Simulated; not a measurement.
CH3BCl, SMILES `C[B-]Cl` (charge -1, multiplicity 3).

Cartesian coordinates (Å):
SMILES: [B-](Cl)C
```xyz
6

C     -0.5406     0.0480     0.0388
B      0.9236     0.6355     0.2205
Cl     2.4176    -0.3844    -0.2415
H     -0.7261    -0.8680     0.6307
H     -0.7854    -0.2132    -1.0079
H     -1.2891     0.7821     0.3593
```
Charge -1, spin multiplicity 3.

Give the natural occupations of the active orbitals, the CASSCF energy and the corrected energy for the program with frozen-core SC-NEVPT2@CASSCF(6e,6o)/aug-cc-pVTZ // B3LYP-D3(BJ)/def2-TZVPD.


- natural occupations: 1.98, 1.98, 1.00, 1.00, 0.02, 0.02
- CASSCF energy: -523.8334 Ha
- corrected energy: -524.2540 Ha
